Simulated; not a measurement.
Ds I, configuration [Hg] 5f14 6p5.75 6d9 7s1 6f0.25 (fractional occupations, a model configuration).

Calculated with a radial shooting solver on a logarithmic mesh with Libxc functionals: Dirac Kohn-Sham, exchange-only PBE, spin-unpolarised, spherical densities, point nucleus; open shells fill j = l - 1/2 first.

Energy parts (eV):
part                   energy
total             -1229602.67
kinetic            1757365.19
electron-nucleus  -3409095.87
Hartree             440436.07
exchange            -18308.06

Orbitals (lengths in bohr, moments of r in powers of bohr; r(max) is where P^2 peaks):
\begin{tabular}{lrrrrr}
orbital & occ. & eigenvalue (eV) & <1/r> & r(max) & small-component weight \\ \hline
1s1/2 & 2 & -183491.8 & 182.8 & 0.005465 & 1.99e-01 \\
2s1/2 & 2 & -36953.58 & 48.51 & 0.03564 & 4.89e-02 \\
2p1/2 & 2 & -35764.98 & 48.11 & 0.02363 & 4.90e-02 \\
2p3/2 & 4 & -25931.42 & 28.13 & 0.03534 & 3.74e-02 \\
3s1/2 & 2 & -9836.167 & 16.96 & 0.1025 & 1.71e-02 \\
3p1/2 & 2 & -9310.840 & 16.76 & 0.09374 & 1.71e-02 \\
3p3/2 & 4 & -6941.954 & 11.43 & 0.1165 & 1.36e-02 \\
3d3/2 & 4 & -6200.408 & 11.33 & 0.08818 & 1.35e-02 \\
3d5/2 & 6 & -5788.778 & 10.53 & 0.09376 & 1.28e-02 \\
4s1/2 & 2 & -2773.431 & 7.187 & 0.2273 & 6.62e-03 \\
4p1/2 & 2 & -2528.158 & 7.038 & 0.2223 & 6.50e-03 \\
4p3/2 & 4 & -1858.449 & 5.229 & 0.2641 & 5.17e-03 \\
4d3/2 & 4 & -1500.025 & 5.061 & 0.2501 & 4.94e-03 \\
4d5/2 & 6 & -1390.453 & 4.772 & 0.2609 & 4.66e-03 \\
4f5/2 & 6 & -919.4434 & 4.556 & 0.2139 & 4.31e-03 \\
4f7/2 & 8 & -887.4660 & 4.448 & 0.2185 & 4.20e-03 \\
5s1/2 & 2 & -701.3156 & 3.299 & 0.4544 & 2.47e-03 \\
5p1/2 & 2 & -595.1549 & 3.172 & 0.4604 & 2.35e-03 \\
5p3/2 & 4 & -406.5548 & 2.471 & 0.5398 & 1.81e-03 \\
5d3/2 & 4 & -258.5331 & 2.264 & 0.5599 & 1.57e-03 \\
5d5/2 & 6 & -231.7320 & 2.145 & 0.5826 & 1.46e-03 \\
6s1/2 & 2 & -119.8223 & 1.440 & 0.9105 & 7.04e-04 \\
6p1/2 & 2 & -83.4295 & 1.316 & 0.9633 & 6.04e-04 \\
5f5/2 & 6 & -59.2141 & 1.751 & 0.6350 & 1.02e-03 \\
5f7/2 & 8 & -53.8610 & 1.704 & 0.6480 & 9.81e-04 \\
6p3/2 & 3.75 & -46.6128 & 1.010 & 1.164 & 3.99e-04 \\
7s1/2 & 1 & -9.1361 & 0.4884 & 2.205 & 9.16e-05 \\
6d3/2 & 4 & -8.4417 & 0.7167 & 1.440 & 2.02e-04 \\
6d5/2 & 5 & -5.9892 & 0.6509 & 1.538 & 1.67e-04 \\
7p1/2 & 0 & -3.2460 & 0.3533 & 2.777 & 4.45e-05 \\
7p3/2 & 0 & -1.5055 & 0.2406 & 4.083 & 1.83e-05 \\
7d3/2 & 0 & -0.2003 & 0.03476 & 28.35 & 1.80e-07 \\
7d5/2 & 0 & -0.2002 & 0.03471 & 28.35 & 1.82e-07 \\
6f5/2 & 0.25 & -0.1104 & 0.02920 & 28.41 & 1.99e-07 \\
6f7/2 & 0 & -0.1104 & 0.02920 & 28.41 & 1.99e-07 \\
\end{tabular}

The highest occupied level is 6f5/2 at -0.110 eV. The configuration is held as typed, so some empty levels lie below it. Summed over all electrons, <r^2> = 451.8 bohr^2, which gives a Langevin (diamagnetic) susceptibility term of -358 x 10^-6 cm^3/mol.

Run time: the calculation behind this took 0.31 s of wall time on one thread (processor not recorded).
